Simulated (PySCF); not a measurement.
```xyz
8

O     -0.6058     1.3704     0.2337
C      0.0509     0.1507     0.3067
S      1.7538     0.3616    -0.3324
S     -0.7610    -1.1779    -0.6317
H     -0.7613     1.5845    -0.6949
H      0.0847    -0.1142     1.3583
H      2.0664    -0.9392    -0.3961
H     -1.8485    -1.2478     0.1516
```

Charge 0, multiplicity 1.

Give the Mulliken and meta-Löwdin atomic charges from TPSSh-D3(BJ)/def2-TZVP // CAM-B3LYP-D3(BJ)/def2-TZVP (PySCF).


| atom | Mulliken (e) | meta-Löwdin (e) |
|---|---|---|
| O1 | -0.40 | -0.50 |
| C2 | 0.08 | 0.01 |
| S3 | -0.21 | -0.09 |
| S4 | -0.21 | -0.09 |
| H5 | 0.32 | 0.34 |
| H6 | 0.14 | 0.14 |
| H7 | 0.15 | 0.09 |
| H8 | 0.14 | 0.09 |
